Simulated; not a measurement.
All-electron atom: Kr0.5+ in [Ar] 3d10 4s2 4p(up 3, down 2.5) (fractional occupations, a model configuration). All-electron calculation, scalar-relativistic Kohn-Sham, PBE, spin-polarised, spherical densities, finite nucleus; Fermi nuclear charge, rms radius 4.1884 fm. Program: a radial shooting solver on a logarithmic mesh with Libxc functionals.

Unscreened Slater integrals over Kohn-Sham orbitals (eV). They are taken over the spin-up orbitals.

integral,value
"F0(4p,4p)",13.105
"F2(4p,4p)",6.7900
"F0(4p,4s)",14.249
"G1(4p,4s)",9.3771
"F0(4p,3d)",17.216
"F2(4p,3d)",3.4464
"G1(4p,3d)",1.1220
"G3(4p,3d)",1.0376
"F0(4s,4s)",15.776
"F0(4s,3d)",20.202
"G2(4s,3d)",1.6688
"F0(3d,3d)",44.882
"F2(3d,3d)",21.571
"F4(3d,3d)",13.588

Derived for the open shells (J is the average intra-shell exchange parameter used in DFT+U). 4p: J = F2/5 = 1.358 eV.

The calculation behind this took 0.22 s of wall time on one thread (processor not recorded).
